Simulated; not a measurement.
All-electron atom: Ac+ in [Rn] 6d2 (not the ground configuration). All-electron calculation, scalar-relativistic Kohn-Sham, LDA (Slater exchange, Perdew-Wang correlation), spin-polarised, spherical densities, finite nucleus; open shells are filled with parallel spins first (spin-orbit coupling, left out, can overturn this in heavy ions); Fermi nuclear charge, rms radius 5.6697 fm. Program: a radial shooting solver on a logarithmic mesh with Libxc functionals.

Normalised radial functions P(r) = r R(r), r in bohr:

r	6p up
0.001065	0.0020
0.001455	0.0032
0.001988	0.0053
0.002716	0.0087
0.00374	0.0144
0.00511	0.0233
0.006981	0.0368
0.009537	0.0566
0.01313	0.0840
0.01794	0.1154
0.02451	0.1427
0.03376	0.1473
0.04612	0.1026
0.063	-0.0057
0.08607	-0.1441
0.1185	-0.2057
0.1619	-0.0723
0.2212	0.1905
0.3022	0.2824
0.4162	-0.0157
0.5686	-0.3950
0.7768	-0.3309
1.061	0.2243
1.461	0.7508
1.997	0.7992
2.728	0.4998
3.756	0.1864
5.132	0.0402
7.011	0.0042
9.578	0.0002

6p up: eigenvalue -25.198 eV, 4 radial nodes at r = 0.0622, 0.177, 0.411, 0.951 bohr, <r> = 1.98 bohr, 90 % of the charge inside 2.87 bohr.

Cost: the run behind this took 0.32 s of wall time on one thread (processor not recorded).
